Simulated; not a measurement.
Dispersion coefficients C6 (hartree bohr^6) between ground-configuration atoms and ions, from the Casimir-Polder integral (3/pi) of alpha_A(iw) alpha_B(iw). Calculated with a radial shooting solver on a logarithmic mesh with Libxc functionals: non-relativistic Kohn-Sham, LB94 model potential, spin-polarised, spherical densities, point nucleus; open shells are filled with parallel spins first (spin-orbit coupling, left out, can overturn this in heavy ions). Response by self-consistent Sternheimer equations with the Hartree and adiabatic LDA kernel. For heavy and open-shell atoms this level of theory can miss by tens of per cent.

| C6 | Kr | Rh2+ | Sc+ | Xe2+ | Cd+ | Se+ | Sb+ |
|---|---|---|---|---|---|---|---|
| Kr | 130.7 |  |  |  |  |  |  |
| Rh2+ | 66.44 | 36.41 |  |  |  |  |  |
| Sc+ | 168.2 | 77.95 | 281.7 |  |  |  |  |
| Xe2+ | 110.1 | 57.43 | 136.8 | 93.61 |  |  |  |
| Cd+ | 120.3 | 60.61 | 168.3 | 100.9 | 114.3 |  |  |
| Se+ | 106.7 | 53.88 | 138.9 | 89.70 | 98.47 | 87.19 |  |
| Sb+ | 158.5 | 78.61 | 217.4 | 132.3 | 148.7 | 129.8 | 195.5 |

Static polarisabilities (bohr^3): Kr ([Kr]) 16.97, Rh2+ ([Kr] 4d7) 6.865, Sc+ ([Ar] 3d1 4s1) 46.64, Xe2+ ([Kr] 4d10 5s2 5p4) 13.07, Cd+ ([Kr] 4d10 5s1) 20.40, Se+ ([Ar] 3d10 4s2 4p3) 14.21, Sb+ ([Kr] 4d10 5s2 5p2) 24.28. The combination rule 2 Ca Cb / ((alpha_b/alpha_a) Ca + (alpha_a/alpha_b) Cb) gives 89.70 for Xe2+-Se+, against 89.70 from the integral.

Cost: 7 timed runs behind this took 0.85 to 1.9 s of wall time each (median 1.4 s), on one thread (processor not recorded).
